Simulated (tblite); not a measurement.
Compound: C6H9BN2.
SMILES with atom numbers: `[CH3:1][B:2]([CH3:3])[c:4]1[n:5][cH:6][cH:7][cH:8][n:9]1` (hydrogens: H10, H11, H12 on C1; H13, H14, H15 on C3; H16 on C6; H17 on C7; H18 on C8)

Computed with GFN2-xTB (tblite), gas phase: L-BFGS steps from a force-field or distance-geometry start until the largest atomic force falls under 0.01 eV/Å.

Step 3: E = -665.9054 eV
```
atom  x, y, z in Å  |  force x, y, z in eV/Å
C1     -2.0286   -1.2415    0.7669    0.142   0.143   0.022
B2     -1.3006   -0.3193   -0.2700    0.456   0.200   0.252
C3     -2.0758    0.8222   -0.9744    0.138   0.016  -0.103
C4      0.2858   -0.1190   -0.1876   -0.431   0.028   0.133
N5      1.0971   -1.1765   -0.1623   -0.163   0.062  -0.067
C6      2.3827   -0.9517    0.0098    0.130  -0.031  -0.042
C7      2.9004    0.3168    0.1715   -0.061   0.231   0.048
C8      1.9837    1.3625    0.1581    0.335   0.098  -0.008
N9      0.6953    1.1558   -0.0201   -0.007  -0.351  -0.105
H10    -2.9082   -0.7273    1.1354   -0.244  -0.061   0.039
H11    -2.3413   -2.2207    0.4292    0.009  -0.059  -0.215
H12    -1.3677   -1.3975    1.6004    0.191  -0.277   0.451
H13    -3.1500    0.7238   -0.9878   -0.209   0.008  -0.116
H14    -1.8102    1.6652   -0.3377   -0.101   0.243  -0.070
H15    -1.7049    1.0629   -1.9607   -0.066   0.129  -0.203
H16     3.0458   -1.8012    0.0229   -0.016  -0.311  -0.024
H17     3.9534    0.4600    0.3090    0.211   0.169   0.039
H18     2.3341    2.3917    0.2858   -0.315  -0.237  -0.030
```

Step 4: E = -665.9318 eV
```
atom  x, y, z in Å  |  force x, y, z in eV/Å
C1     -2.0234   -1.2391    0.7672    0.109   0.036   0.195
B2     -1.2911   -0.3064   -0.2521    0.150   0.071   0.001
C3     -2.0721    0.8191   -0.9773    0.012   0.099  -0.062
C4      0.2822   -0.1201   -0.1859   -0.166   0.025   0.153
N5      1.0969   -1.1757   -0.1641   -0.002   0.017  -0.019
C6      2.3846   -0.9499    0.0098   -0.071  -0.050  -0.085
C7      2.9021    0.3200    0.1729    0.144   0.041   0.049
C8      1.9874    1.3592    0.1573   -0.045  -0.013  -0.065
N9      0.6953    1.1494   -0.0230    0.151  -0.145  -0.040
H10    -2.9090   -0.7332    1.1331   -0.226  -0.027   0.062
H11    -2.3417   -2.2184    0.4267    0.083   0.014  -0.235
H12    -1.3668   -1.4037    1.6071    0.109  -0.257   0.367
H13    -3.1498    0.7272   -0.9913   -0.121  -0.055  -0.097
H14    -1.8151    1.6663   -0.3438   -0.073   0.288  -0.036
H15    -1.7096    1.0686   -1.9643   -0.012   0.070  -0.198
H16     3.0395   -1.8041    0.0218    0.040  -0.309  -0.022
H17     3.9584    0.4648    0.3097    0.106   0.144   0.035
H18     2.3236    2.3823    0.2845   -0.189   0.052  -0.001
```

Step 5: E = -665.9514 eV
```
atom  x, y, z in Å  |  force x, y, z in eV/Å
C1     -2.0174   -1.2370    0.7720    0.029  -0.033   0.282
B2     -1.2822   -0.2951   -0.2385   -0.200  -0.036  -0.115
C3     -2.0696    0.8189   -0.9806   -0.072   0.180  -0.033
C4      0.2777   -0.1203   -0.1816    0.166  -0.086   0.115
N5      1.0969   -1.1751   -0.1658    0.038   0.005   0.023
C6      2.3852   -0.9492    0.0082   -0.047  -0.094  -0.084
C7      2.9066    0.3218    0.1747    0.137  -0.085   0.022
C8      1.9881    1.3561    0.1552   -0.037  -0.120  -0.064
N9      0.6983    1.1422   -0.0258    0.062   0.085   0.005
H10    -2.9135   -0.7384    1.1324   -0.107  -0.049   0.067
H11    -2.3400   -2.2157    0.4204    0.163   0.125  -0.210
H12    -1.3647   -1.4134    1.6188   -0.008  -0.213   0.234
H13    -3.1513    0.7287   -0.9959    0.000  -0.091  -0.078
H14    -1.8204    1.6725   -0.3495   -0.072   0.254  -0.057
H15    -1.7134    1.0743   -1.9707    0.006   0.008  -0.122
H16     3.0348   -1.8118    0.0205    0.001  -0.191  -0.029
H17     3.9640    0.4713    0.3110    0.041   0.110   0.035
H18     2.3120    2.3767    0.2836   -0.099   0.231   0.010
```

Step 6: E = -665.9682 eV
```
atom  x, y, z in Å  |  force x, y, z in eV/Å
C1     -2.0123   -1.2356    0.7810   -0.039  -0.050   0.257
B2     -1.2786   -0.2870   -0.2296   -0.361  -0.089  -0.117
C3     -2.0687    0.8225   -0.9840   -0.103   0.192  -0.005
C4      0.2764   -0.1222   -0.1761    0.247  -0.050   0.040
N5      1.0968   -1.1746   -0.1667    0.128  -0.076   0.059
C6      2.3864   -0.9509    0.0055    0.010  -0.072  -0.052
C7      2.9116    0.3220    0.1766    0.125  -0.223  -0.015
C8      1.9902    1.3520    0.1525   -0.070  -0.052  -0.040
N9      0.7009    1.1376   -0.0282    0.041   0.172   0.042
H10    -2.9192   -0.7437    1.1332    0.009  -0.084   0.088
H11    -2.3354   -2.2111    0.4110    0.215   0.201  -0.160
H12    -1.3629   -1.4254    1.6331   -0.118  -0.153   0.097
H13    -3.1528    0.7280   -1.0012    0.086  -0.092  -0.062
H14    -1.8261    1.6825   -0.3553   -0.082   0.192  -0.094
H15    -1.7164    1.0790   -1.9781    0.009  -0.039  -0.029
H16     3.0309   -1.8215    0.0188   -0.037  -0.077  -0.041
H17     3.9699    0.4787    0.3127   -0.027   0.063   0.031
H18     2.3004    2.3761    0.2830   -0.034   0.237   0.002
```

Q: Estimate the geometry and energy of step 7. (The exact step hangs on the optimiser's Hessian estimate; all steps are aligned on step 6, rigid shifts and turns removed.)

A: E = -665.9879 eV, largest force 0.347 eV/Å
```
atom  x, y, z in Å  |  force x, y, z in eV/Å
C1     -2.0067   -1.2341    0.7972   -0.095  -0.026   0.118
B2     -1.2799   -0.2786   -0.2204   -0.332  -0.087  -0.050
C3     -2.0691    0.8312   -0.9887   -0.088   0.122   0.037
C4      0.2773   -0.1245   -0.1683    0.219  -0.064  -0.065
N5      1.0990   -1.1760   -0.1668    0.099  -0.068   0.084
C6      2.3896   -0.9546    0.0010    0.100  -0.089   0.005
C7      2.9196    0.3178    0.1784    0.002  -0.124  -0.056
C8      1.9930    1.3478    0.1487    0.017  -0.040   0.009
N9      0.7050    1.1339   -0.0304   -0.004   0.181   0.070
H10    -2.9267   -0.7523    1.1366    0.110  -0.117   0.142
H11    -2.3250   -2.2015    0.3954    0.241   0.231  -0.088
H12    -1.3626   -1.4444    1.6543   -0.227  -0.063  -0.061
H13    -3.1537    0.7252   -1.0094    0.129  -0.062  -0.046
H14    -1.8353    1.6998   -0.3646   -0.096   0.111  -0.135
H15    -1.7201    1.0841   -1.9882    0.011  -0.087   0.084
H16     3.0251   -1.8360    0.0158   -0.053   0.045  -0.055
H17     3.9771    0.4895    0.3157   -0.087  -0.016   0.024
H18     2.2844    2.3789    0.2820    0.053   0.155  -0.016
```

The energy changes by -0.0197 eV. The first-order estimate −F·Δx gives -0.0288 eV and the mean of the old and new forces, exact on a quadratic surface, -0.0197 eV. The step makes an angle of 57° with the force vector and moves no atom by more than 0.028 Å.

The cost below is that of the whole relaxation. Time: 0.33 s of wall time. Hardware: an Arm Neoverse V1 with one thread, no GPU, shared host with 32 logical CPUs at a one-minute load of 21.
